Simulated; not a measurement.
A nudged elastic band was laid between two geometries of CH6BN + ClH (11 atoms, charge 0, multiplicity 1).

Level of theory: RKS r2SCAN-D4/def2-SVP.

- movable images: 5
- climbing image: yes
- spring: 0.5 eV/Å²
- optimiser: quadratic models (default)
- start path: through a guess of the saddle point
- force threshold: 0.05 eV/Å
- iteration limit: 60
- end points: relaxed

First end point:

```xyz
11
Properties=species:S:1:pos:R:3
B 0.081 -0.322 0.212
N 0.068 -0.152 1.612
H -0.743 -0.356 2.187
H 0.914 0.006 2.153
C 1.383 -0.107 -0.629
H 1.587 -0.990 -1.258
H 1.229 0.727 -1.337
H 2.284 0.114 -0.034
H -0.976 -0.610 -0.306
Cl -0.474 3.055 0.960
H -0.298 1.797 1.275
```

Last end point:

```xyz
11
Properties=species:S:1:pos:R:3
B -0.010 0.602 0.095
N -0.029 0.138 1.671
H -0.084 -0.879 1.769
H 0.819 0.466 2.143
C 1.311 0.006 -0.578
H 1.324 -1.100 -0.586
H 1.373 0.325 -1.631
H 2.240 0.354 -0.090
H -1.075 0.215 -0.359
Cl 0.014 2.478 0.248
H -0.828 0.558 2.153
```

Which bonds break or form, and what moves?

Bonds broken: Cl10–H11. Bonds formed: B1–Cl10, N2–H11. CH6BN + ClH becomes CH7BClN.

What energy profile does the band end with?

It converged. The highest image is number 2 of 0 to 6, 46.3 kJ/mol above the first end and 103.4 kJ/mol above the last; the last end lies 57.2 kJ/mol below the first. Another band between the same ends (5 images) ends at a top of the same energy, where a vibrational analysis finds 1 clearly imaginary mode. The orbitals stay closed-shell, which can raise the energy where a bond breaks towards radicals; this wasn't checked here.

```
image  path coordinate (Å)  energy (kJ/mol)  Cl10–H11 (Å)  B1–Cl10 (Å)  N2–H11 (Å)
    0                 0.00              0.0          1.31         3.50        2.01
    1                 0.73              4.4          1.32         3.18        1.89
    2                 1.46             46.3          1.56         2.55        1.29
    3                 2.07            -21.7          2.00         2.05        1.05
    4                 2.68            -49.3          2.49         1.89        1.02
    5                 3.29            -54.4          2.64         1.88        1.02
    6                 3.89            -57.2          2.83         1.88        1.02
```

What is the geometry of the highest image?


```xyz
11
Properties=species:S:1:pos:R:3
B -0.003 0.057 0.163
N 0.046 0.048 1.671
H -0.727 -0.382 2.175
H 0.942 -0.148 2.117
C 1.342 0.014 -0.625
H 1.612 -1.049 -0.780
H 1.251 0.465 -1.624
H 2.181 0.498 -0.098
H -1.076 -0.207 -0.313
Cl -0.369 2.546 0.602
H -0.144 1.321 1.548
```

The band took 14 iterations and roughly 7 core-minutes.

Run time: 110 s on 4 threads of Arm Neoverse V1, with other jobs on the host, peak memory 0.16 GiB.
